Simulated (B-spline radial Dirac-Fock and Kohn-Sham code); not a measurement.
**Auger decay of the 4d3/2 hole in Pa⁺**

System: protactinium as Pa⁺, [Rn] 5f2 7s2.

Method: a relativistic independent-particle model: LDA orbitals of the hole state, radiative multipoles to third order, Auger rates from the Coulomb interaction with a continuum orbital, Dirac-Fock energies. Computed with a radial B-spline solver. Kinetic energies are configuration averages from the vacuum level; the two-hole energies are estimated from single-hole states.

```
transition  kinetic energy (eV)  width (meV)  share (%)
   N4-N6O1                33.92          766       12.6
   N4-N7O1                43.89         57.6        0.9
   N4-N6O2                99.52          665       10.9
   N4-N7O2                109.2          107        1.7
   N4-N6O3                151.0          825       13.5
   N4-N7O3                161.0         52.8        0.9
   N4-N6O4                250.8          800       13.1
   N4-N6O5                258.4          837       13.7
   N4-N7O4                260.5          864       14.2
   N4-N7O5                268.5         36.7        0.6
   N4-O1O4                307.3         77.1        1.3
   N4-N6P1                309.3          149        2.4
   N4-N6P2                331.3          110        1.8
   N4-N6P3                340.8          125        2.1
   N4-N6Q1                365.8         25.4        0.4
   N4-O2O4                374.0         52.1        0.9
   N4-O3O4                422.3          109        1.8
   N4-O4O4                520.7         68.4        1.1
   N4-O4O5                528.0          135        2.2
```

Coster-Kronig rates are the weakest part of this model and often come out 1.5 to 2.5 times too large. The listed channels hold 96 % of the non-radiative rate. Summed by principal shells, of 6.10 eV in all: NNO 82.8 %, NOO 9.1 %, NNP 6.7 %, NOP 0.8 %, NNQ 0.5 %.
